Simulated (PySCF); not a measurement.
Write Cartesian coordinates for `BrB(CC)Cl` as optimised with PBE0-D3(BJ)/def2-SVP.

```xyz
10
C2H5BBrCl angstrom
C     -1.3826    0.0791    0.1576
C     -0.1124   -0.5706   -0.3731
B      1.1942    0.2848   -0.3616
Cl     1.2371    1.9222    0.2554
Br     2.8261   -0.4569   -1.0434
H     -1.2638    0.3968    1.2044
H     -1.6464    0.9764   -0.4223
H     -2.2366   -0.6123    0.1118
H     -0.2457   -0.9214   -1.4137
H      0.1227   -1.5006    0.1793
```

Orientation and origin are arbitrary. Atoms count from 1 in this order. Of the pairs four or more bonds apart, Cl4···H6 is among the closest relative to their van der Waals radii: 3.08 Å, 104 % of the sum of Bondi's values. The 5 heavy atoms lie in one plane (0.007 Å rms). B3 (three-coordinate boron) is planar (angles 122.4°, 119.8° and 117.8°, sum 360.0°, 0.00 Å off the plane of its three neighbours).

Bonds between heavy atoms (Å): C1–C2 1.522, C2–B3 1.562, B3–Cl4 1.750, B3–Br5 1.918.

The calculation used PySCF 2.14.0, PBE0-D3(BJ)/def2-SVP geometry optimisation, gas phase.

Stationary, but not proved a minimum. The numbers are those of one conformer (C1–C2–B3–Cl4 1°).

Timing: the PBE0-D3(BJ)/def2-SVP geometry optimisation behind this (10 atoms in its input) took 23 s (wall time) on one thread of Arm Neoverse V2, with a peak memory of 0.46 GiB. The host was shared with other jobs, which can slow a run.
